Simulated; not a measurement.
Og, configuration [Rn] 5f14 6d10 7s2 7p6 (a chosen configuration; the ground configuration is not known). Method: scalar-relativistic Kohn-Sham, AM05, spin-polarised, spherical densities, point nucleus; computed with a radial shooting solver on a logarithmic mesh with Libxc functionals.

Normalised radial functions P(r) = r R(r), r in bohr:

r,6p,7p
0.001286,0.0126,0.0042
0.001509,0.0159,0.0053
0.001757,0.0198,0.0066
0.002062,0.0250,0.0084
0.002419,0.0314,0.0105
0.002839,0.0394,0.0132
0.003305,0.0487,0.0163
0.003879,0.0605,0.0202
0.004552,0.0749,0.0251
0.005299,0.0911,0.0305
0.006219,0.1111,0.0372
0.007298,0.1342,0.0449
0.008564,0.1600,0.0535
0.00997,0.1865,0.0624
0.0117,0.2150,0.0719
0.01373,0.2418,0.0809
0.01598,0.2627,0.0878
0.01876,0.2753,0.0920
0.02201,0.2727,0.0911
0.02583,0.2485,0.0830
0.03007,0.2003,0.0668
0.03529,0.1200,0.0399
0.04141,0.0111,0.0034
0.04821,-0.1101,-0.0371
0.05657,-0.2373,-0.0796
0.06639,-0.3352,-0.1122
0.07791,-0.3690,-0.1232
0.0907,-0.3150,-0.1047
0.1064,-0.1583,-0.0518
0.1249,0.0760,0.0269
0.1454,0.3103,0.1050
0.1706,0.4779,0.1598
0.2002,0.4750,0.1565
0.235,0.2631,0.0826
0.2736,-0.0851,-0.0357
0.321,-0.4698,-0.1626
0.3767,-0.6934,-0.2293
0.4386,-0.6317,-0.1947
0.5147,-0.2656,-0.0558
0.604,0.2857,0.1356
0.7088,0.8196,0.2952
0.8251,1.1467,0.3482
0.9683,1.2246,0.2671
1.136,1.0650,0.0653
1.323,0.7939,-0.1832
1.552,0.4969,-0.4340
1.822,0.2642,-0.6157
2.138,0.1185,-0.6999
2.489,0.0467,-0.6907
2.921,0.0144,-0.6086
3.427,0.0035,-0.4833
3.99,0.0007,-0.3537
4.682,0.0001,-0.2306
5.495,0.0000,-0.1351
6.448,0.0000,-0.0705
7.507,0.0000,-0.0337
8.809,0.0000,-0.0134

6p: eigenvalue -111.79 eV, 4 radial nodes at r = 0.0420, 0.119, 0.264, 0.558 bohr, <r> = 1.00 bohr, 90 % of the charge inside 1.41 bohr. 7p: eigenvalue -7.077 eV, 5 radial nodes at r = 0.0420, 0.119, 0.262, 0.540, 1.18 bohr, <r> = 2.69 bohr, 90 % of the charge inside 3.98 bohr.

Timing: the calculation behind this took 0.44 s (wall time) on one thread (processor not recorded).
